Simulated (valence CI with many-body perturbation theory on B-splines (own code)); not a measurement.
**Mc CIX in brief**

Calculated by relativistic CI+MBPT: five valence electrons over a frozen Dirac-Fock core [He], a basis of 11 s, 11 p, 10 d, 8 f, 5 g, 2 h functions for each j, with the one-electron correlation potential Σ1 (screened to all orders), the two-electron term Σ2, the three-electron term Σ3, Breit, model QED; selected single and double excitations, second order for the rest, scaled by the run's own slope (own B-spline code, finite nucleus).

The last digits are not significant, and no measured levels were compared; by estimate large intervals hold to a few tenths of a per cent, small ones and those within an open d or f shell to about a per cent. Among the levels kept, up to 5200 cm⁻¹ of a level comes from second order outside the variational space, and about a tenth of that is noise between levels of different J, which matters for small intervals. The start configuration was taken from a lighter ion of the sequence.

Levels are named by their leading jj configuration (3d3/2^4 stands for four electrons in 3d with j = 3/2), which in mixed levels can hold well under half, so a name can repeat and another be missing.

Rates and lifetimes use the calculated energies. Strong lines usually hold to 10 to 20 %, long lifetimes can be off by a factor of two.

(1) What is the ground level?

(2) What is the ionisation energy?

(3) Among levels below 39547 eV, which E1 lines absorb most strongly from the ground level?

(4) How well does LS coupling describe the low levels?

(5) Where does the other parity begin?

Answers

(1) (2s^2 2p1/2^2 2p3/2) J=3/2, composition 50 % 2s2 2p3 2P° + 28 % 2s2 2p3 2D° + 22 % 2s2 2p3 4S°, g = 1.245.

(2) 42993 eV.

(3) to (2s^2 2p1/2^2 3d5/2) J=5/2 at 0.05028 nm, f = 0.521; to (2s^2 2p1/2 2p3/2 3d3/2) J=5/2 at 0.03351 nm, f = 0.351; to (2s 2p1/2^2 2p3/2^2) J=3/2 at 0.08997 nm, f = 0.321.

(4) Among the lowest 20 levels the leading LS term, summed over configurations, holds 61 % on average. For single configurations the figures are 61 % in LS and 100 % in jj coupling. Terms mix most in the J = 3/2 level at 23773 eV, where the leading one holds 37 %.

(5) At (2s 2p1/2^2 2p3/2^2) J=5/2, 13563 eV.

The calculation behind this took 1.7 min of wall time on one thread of Intel Xeon Platinum 8488C (Sapphire Rapids). The host was shared, so the time is rough.
